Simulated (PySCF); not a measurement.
Ligands exchanged one at a time, C SiH3-C2H5. All species are isolated molecules in the gas phase. One relaxed conformer stands for each flexible species; it need not be the lowest. Strings in code marks are SMILES.

All values below come from TPSSh-D3(BJ)/def2-TZVP // PBE0-D3(BJ)/def2-SVP (PySCF). All candidates: neutral, multiplicity 1. Delta-SCF ions had no search for a lower state. 

```yaml
vertical ionisation energy (Delta-SCF): 9.24 eV
HOMO–LUMO gap: 7.37 eV
HOMO: -7.11 eV
```

**Question.** Say which member has these values.
(A) `CCC([SiH3])([SiH3])CC` (C–C–C–Si torsion 56°, Si–C–C–C torsion 58°)
(B) `[SiH3]C([SiH3])([SiH3])[SiH3]`
(C) `CCC([SiH3])([SiH3])[SiH3]` (C–C–C–Si torsion 62°)
(D) `CCC([SiH3])(CC)CC`

**Answer.** A, `CCC([SiH3])([SiH3])CC` (C–C–C–Si torsion 56°, Si–C–C–C torsion 58°). The others give `CCC([SiH3])([SiH3])[SiH3]` (C–C–C–Si torsion 62°): 9.75 eV, 7.48 eV, -7.67 eV; `CCC([SiH3])(CC)CC`: 9.30 eV, 7.91 eV, -7.12 eV; `[SiH3]C([SiH3])([SiH3])[SiH3]`: 10.24 eV, 7.61 eV, -8.22 eV
